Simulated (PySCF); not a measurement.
Species: C3H6BrFSi.
Numbering: `[CH2:1]=[CH:2][CH2:3][Si@@H:4]([F:5])[Br:6]` (hydrogens: H7, H8 on C1; H9 on C2; H10, H11 on C3; H12 on Si4)

Computed by this run: PySCF 2.14.0, PBE0-D3(BJ)/def2-SVP geometry optimisation, gas phase; density fitting, grid level 1; the optimiser is geomeTRIC in internal coordinates, started from a GFN2-xTB structure with every atom displaced at random (about 0.01 Å).

Step 0: E = -83819.0259 eV
```
atom  x, y, z in Å  |  force x, y, z in eV/Å
C1      2.0758   -0.1434   -0.3542   -1.251   2.352  -0.157
C2      0.9739    0.5414    0.0187    0.639  -0.916   0.018
C3     -0.1679   -0.0564    0.7873    0.800   0.164   0.180
Si4    -1.6490   -0.2991   -0.2876   -1.182   0.442   1.006
F5     -2.8577   -0.9134    0.6208    0.231  -0.042   0.000
Br6    -2.4470    1.6520   -0.9719    0.201   0.125  -0.109
H7      2.8503    0.3462   -0.9267    0.359   0.194  -0.215
H8      2.2149   -1.1511   -0.1128    0.204  -1.903   0.471
H9      0.8568    1.5930   -0.2282    0.102   0.319  -0.232
H10    -0.4050    0.5976    1.6456   -0.310  -0.038  -0.113
H11     0.1486   -1.0193    1.2197   -0.171  -0.158  -0.064
H12    -1.5541   -1.1758   -1.4196    0.380  -0.541  -0.784
```

Question: Estimate the geometry and energy of step 1. (The exact step hangs on the optimiser's Hessian estimate; all steps are aligned on step 0, rigid shifts and turns removed.)

Answer: E = -83819.1532 eV, largest force 0.553 eV/Å
```
atom  x, y, z in Å  |  force x, y, z in eV/Å
C1      2.0112   -0.1090   -0.4192    0.204  -0.471   0.207
C2      0.9531    0.5472    0.0556   -0.148   0.239  -0.105
C3     -0.1687   -0.0624    0.8307    0.010   0.016   0.168
Si4    -1.6778   -0.3082   -0.2399    0.422   0.060  -0.067
F5     -2.8894   -0.9064    0.6507   -0.105   0.013  -0.034
Br6    -2.2404    1.6667   -1.0646   -0.200   0.043   0.005
H7      2.7846    0.3944   -1.0027   -0.003   0.021  -0.031
H8      2.1693   -1.1802   -0.1927   -0.064   0.338  -0.156
H9      0.8446    1.6172   -0.1763    0.022  -0.117   0.017
H10    -0.4635    0.5759    1.6808   -0.003   0.010   0.021
H11     0.1168   -1.0443    1.2418   -0.006  -0.066   0.004
H12    -1.4000   -1.2191   -1.3733   -0.130  -0.084  -0.028
```

The energy changes by -0.1273 eV. The first-order estimate −F·Δx gives -0.3576 eV and the mean of the old and new forces, exact on a quadratic surface, -0.1299 eV. The step makes an angle of 76° with the force vector and moves no atom by more than 0.227 Å.

What follows is the cost of the whole optimisation. On one thread of an Arm Neoverse V1, no GPU, on a shared host, this took 55 s of wall time and 0.53 GiB of memory at its peak.
